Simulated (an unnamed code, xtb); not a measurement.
**CH2BBrF+: 4 structures ranked**

4 gas-phase structures of CH2BBrF+, found in a search over its isomers (lower ones may exist). Each was relaxed with GFN2-xTB:

A. `F[CH+]BBr`, a singlet
B. a singlet given by its coordinates
C. `FB[CH+]Br`, a singlet
D. a singlet given by its coordinates

D (Å):

```xyz
6

C    -1.6152   -0.0974   -0.4891
B    -1.5780    1.0832   -1.4260
Br    0.2241    0.7252   -0.6684
F    -1.9529    1.9675   -2.2293
H    -1.9649   -0.0196    0.5399
H    -1.6039   -1.1285   -0.8413
```

Close contacts (Å): C1–B2 1.51, C1–Br3 2.02, B2–Br3 1.99, B2–F4 1.25, C1–H5 1.09, C1–H6 1.09.

B (Å):

```yaml
atoms:
  - { symbol: C, position_ang: [-1.9076, 0.2529, -0.7078] }
  - { symbol: B, position_ang: [-0.5638, 0.8661, -1.0787] }
  - { symbol: Br, position_ang: [0.9791, 1.4859, -1.5364] }
  - { symbol: F, position_ang: [-2.0376, -1.0275, -1.1762] }
  - { symbol: H, position_ang: [-2.0813, 0.2025, 0.3871] }
  - { symbol: H, position_ang: [-2.7752, 0.8190, -1.1062] }
```

Close contacts (Å): C1–B2 1.52, C1–F4 1.37, B2–Br3 1.72, C1–H5 1.11, C1–H6 1.11.

Task: Which do you expect lowest at r2SCAN-D4/def2-SVP, and how would the others follow?

Result: Calculated order at r2SCAN-D4/def2-SVP: D (0.000), B (1.499), C (1.502), A (2.344) eV. Less than 1 kcal/mol parts B and C, so the order within that pair means little.

Energies above the lowest of each column, in eV; the last columns are at PBE0-D3(BJ)/def2-SVP geometries and were run for some of them only (a dash: not run or not comparable):

| structure | GFN2-xTB | HF/STO-3G | r2SCAN-D4/def2-SVP | PBE0-D3(BJ)/def2-SVP | CCSD(T)/def2-TZVP |
| --- | --- | --- | --- | --- | --- |
| D | 0.000 | 0.000 | 0.000 | 0.000 | 0.000 |
| B | 0.696 | 1.575 | 1.499 | 1.418 | 1.396 |
| C | 1.006 | 1.457 | 1.502 | 1.496 | 1.332 |
| A | 1.544 | 2.281 | 2.344 | – | – |

Every level run on D puts it lowest or level with the lowest. CCSD(T)/def2-TZVP orders those it was run on as D (0.000), C (1.332), B (1.396) eV. Some further structures that were screened fall inside this span and aren't listed. Flexible structures stand in one conformer each, not always the lowest. Frequencies (PBE0-D3(BJ)/def2-SVP) were run for B, C, D alone. Large T1 diagnostics make some coupled-cluster values less sure.

Over these structures GFN2-xTB departs from r2SCAN-D4/def2-SVP by 0.276 eV on average once a common shift is removed. The r2SCAN-D4/def2-SVP energy: about 4.4 s on a shared host (unnamed code).

Hardware used for the timed run behind this: one thread of AMD EPYC (Zen 3). The machine was shared with other jobs. The unnamed code was a development build.
